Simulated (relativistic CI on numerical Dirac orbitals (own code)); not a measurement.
**Calculated levels, Lv⁴⁸⁺**

Calculated at this level of theory: Dirac-Coulomb-Breit CI, KLI orbitals optimised for each configuration, model QED, unscaled Slater integrals (own radial code, finite nucleus).

Configuration list (outside the closed core [Kr] 4d10 4f14): 5s2.5p6, 5s2.5p5.5d, 5s2.5p5.5f, 5s.5p6.5d, 5s2.5p5.5g, 5s.5p6.5f, 5s2.5p5.6s, 5s.5p6.5g, 5p6.5d2, 5p5.5d3, 5p5.5d2.5f, 5p5.5d2.5g, 5p5.5d2.6s. Double excitations out of closed p, d and f shells are left out; levels of such configurations are missing from the list, as are those of other unlisted configurations, and high levels can miss mixing partners.

| No. | Configuration | Term | J | E (eV) | % | Lifetime (s) |
| --- | --- | --- | --- | --- | --- | --- |
| 1 | 5s2.5p6 | 1S | 0 | 0.000 | 100 |  |
| 2 | 5s2.5p5.5d | 3P° | 0 | 174.316 | 100 |  |
| 3 | 5s2.5p5.5d | 3P° | 1 | 180.044 | 65 | 2.90e-11 |
| 4 | 5s2.5p5.5d | 3F° | 3 | 181.684 | 55 | 8.40e-03 |
| 5 | 5s2.5p5.5d | 3D° | 2 | 182.939 | 54 | 6.95e-03 |
| 6 | 5s2.5p5.5d | 3F° | 4 | 230.656 | 100 | 1.48e-06 |
| 7 | 5s2.5p5.5d | 1D° | 2 | 233.066 | 47 | 1.11e-06 |
| 8 | 5s2.5p5.5d | 3D° | 3 | 238.043 | 70 | 1.06e-06 |
| 9 | 5s2.5p5.5d | 1P° | 1 | 256.102 | 59 | 3.24e-13 |
| 10 | 5s2.5p5.5f | 3D | 1 | 460.848 | 99 | 5.13e-13 |
| 11 | 5s2.5p5.5f | 3D | 2 | 466.246 | 61 | 4.85e-13 |
| 12 | 5s2.5p5.5f | 3G | 4 | 466.662 | 55 | 4.52e-13 |
| 13 | 5s2.5p5.5f | 3F | 3 | 469.310 | 52 | 4.39e-13 |
| 14 | 5s2.5p5.5f | 3G | 5 | 478.769 | 100 | 6.41e-13 |
| 15 | 5s2.5p5.5f | 1F | 3 | 481.613 | 46 | 6.56e-13 |
| 16 | 5s2.5p5.5f | 3F | 4 | 485.222 | 70 | 6.27e-13 |
| 17 | 5s2.5p5.5f | 1D | 2 | 488.492 | 64 | 7.17e-13 |
| 18 | 5s2.5p5.5d | 3F° | 2 | 513.336 | 74 | 1.96e-09 |
| 19 | 5s2.5p5.5d | 3D° | 1 | 529.087 | 46 | 7.75e-14 |
| 20 | 5s2.5p5.5d | 3P° | 2 | 566.743 | 46 | 1.85e-09 |
| 21 | 5s2.5p5.5d | 3F° | 3 | 568.792 | 43 | 1.79e-09 |
| 22 | 5s2.5p5.6s | 3P° | 2 | 576.628 | 98 | 7.30e-10 |
| 23 | 5s2.5p5.6s | 1P° | 1 | 579.345 | 66 | 1.21e-13 |
| 24 | 5s.5p6.5d | 3D | 1 | 648.251 | 99 | 7.83e-14 |
| 25 | 5s.5p6.5d | 3D | 2 | 651.019 | 67 | 8.43e-14 |
| 26 | 5s.5p6.5d | 3D | 3 | 699.467 | 99 | 8.69e-14 |
| 27 | 5s2.5p5.5g | 3F° | 2 | 701.446 | 100 | 8.49e-13 |
| 28 | 5s2.5p5.5g | 3F° | 3 | 705.094 | 73 | 8.71e-13 |
| 29 | 5s2.5p5.5g | 3H° | 5 | 705.388 | 55 | 8.06e-13 |
| 30 | 5s.5p6.5d | 1D | 2 | 706.128 | 68 | 8.61e-14 |
| 31 | 5s2.5p5.5g | 3H° | 6 | 706.452 | 100 | 9.20e-13 |
| 32 | 5s2.5p5.5g | 3G° | 4 | 708.862 | 63 | 8.04e-13 |
| 33 | 5s2.5p5.5g | 1G° | 4 | 710.128 | 61 | 8.94e-13 |
| 34 | 5s2.5p5.5g | 1F° | 3 | 712.456 | 63 | 9.25e-13 |
| 35 | 5s2.5p5.5g | 3G° | 5 | 712.604 | 70 | 8.98e-13 |
| 36 | 5s2.5p5.5f | 3G | 3 | 800.135 | 73 | 4.50e-13 |
| 37 | 5s2.5p5.5f | 3F | 2 | 806.608 | 44 | 4.25e-13 |
| 38 | 5s2.5p5.5f | 3D | 3 | 816.216 | 53 | 5.04e-13 |
| 39 | 5s2.5p5.5f | 3G | 4 | 816.497 | 41 | 6.46e-13 |
| 40 | 5s2.5p5.6s | 3P° | 0 | 912.202 | 100 | 5.18e-10 |
| 41 | 5s2.5p5.6s | 3P° | 1 | 913.173 | 66 | 4.59e-13 |
| 42 | 5s.5p6.5f | 3F° | 2 | 934.901 | 100 | 7.20e-14 |
| 43 | 5s.5p6.5f | 3F° | 3 | 935.844 | 71 | 7.31e-14 |
| 44 | 5s.5p6.5f | 3F° | 4 | 948.090 | 99 | 7.74e-14 |
| 45 | 5s.5p6.5f | 1F° | 3 | 952.651 | 72 | 7.58e-14 |

Energies count from the lowest computed level; ° marks odd parity; lifetimes are radiative, by E1, M1, E2, M2, E3 decay to levels of this space only; some are left blank where a channel outside the calculation adds to the decay or the decay crosses a small, uncertain gap.

The mean weight of the leading LS term, summed over parents, in these 45 levels is 71 %, and that of the leading jj configuration (from the same eigenvectors) 97 %, so jj coupling describes them better and the LS labels are nominal.

At this charge energies of transitions that change n are usually good to better than 1 %, and those within a shell (Δn = 0) to a few per cent.

LS names give the leading component of a level, which can be under half, so a name can repeat, a term be missing and a line seem to break the LS rules.

Cost: the run behind this took 2.2 s on one thread of Arm Neoverse N1. The host was shared with other jobs.
